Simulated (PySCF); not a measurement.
## Spin-rotation constants: BeCl2(en) ([Cl][Be]1([Cl])<-[NH2]CC[NH2]->1, C$_{2}$H$_{8}$BeCl$_{2}$N$_{2}$)

Geometry:
```csv
atom,x (Å),y (Å),z (Å)
Be1,1.266,0.010,0.886
Cl2,0.871,-0.018,2.746
Cl3,2.882,0.046,-0.117
N4,0.164,1.338,0.162
C5,-0.635,0.673,-0.861
C6,-1.020,-0.685,-0.294
N7,0.223,-1.335,0.105
H8,-0.432,1.690,0.905
H9,0.666,2.128,-0.228
H10,-1.523,1.247,-1.146
H11,-0.004,0.528,-1.740
H12,-1.627,-0.541,0.602
H13,-1.589,-1.270,-1.024
H14,0.718,-1.686,-0.710
H15,0.040,-2.125,0.715
```

Computed, not measured: GIAO PW91/def2-SVP magnetisability, rotational g tensor and spin-rotation constants, non-relativistic, gas phase (PySCF). Geometry: GFN2-xTB.

**Question.** Give the nuclear spin-rotation constants along the inertial axes (H = +C I·J) beside the isotropic shieldings.

**Answer.** Rotational constants 1.6654, 1.4969, 1.0472 GHz. A star marks the isotopologue with that one atom substituted, in its own axes.
| atom | isotope | Caa (kHz) | Cbb (kHz) | Ccc (kHz) | mean (kHz) | σ (ppm) |
| --- | --- | --- | --- | --- | --- | --- |
| Be1 | 9Be | -0.065 | -0.041 | -0.043 | -0.050 | 107.5 |
| Cl2 | 35Cl | 0.215 | 0.108 | 0.112 | 0.145 | 971.9 |
| Cl3 | 35Cl | 0.213 | 0.109 | 0.112 | 0.145 | 972.2 |
| N4 | 14N | 0.090 | 0.062 | 0.060 | 0.071 | 208.3 |
| N7 | 14N | 0.090 | 0.062 | 0.060 | 0.071 | 208.3 |
| H8 | 1H | -0.215 | -0.016 | -0.096 | -0.109 | 30.2 |
| H9 | 1H | -0.200 | -0.110 | -0.036 | -0.115 | 30.0 |
| H10 | 1H | -0.032 | -0.154 | -0.066 | -0.084 | 29.0 |
| H11 | 1H | -0.204 | 0.056 | -0.106 | -0.085 | 29.0 |
| H12 | 1H | -0.204 | 0.056 | -0.106 | -0.085 | 29.0 |
| H13 | 1H | -0.033 | -0.152 | -0.067 | -0.084 | 29.0 |
| H14 | 1H | -0.215 | -0.015 | -0.097 | -0.109 | 30.2 |
| H15 | 1H | -0.201 | -0.109 | -0.035 | -0.115 | 30.0 |
| C5 | 13C* | 0.260 | 0.276 | 0.169 | 0.235 | 149.6 |

For the geometry as given, no vibrational averaging.

Cost: the PySCF run behind this (15 atoms in its input) took 26 s on one thread of Arm Neoverse V1, with a peak memory of 0.5 GiB. The host was shared with other jobs, which can slow a run.
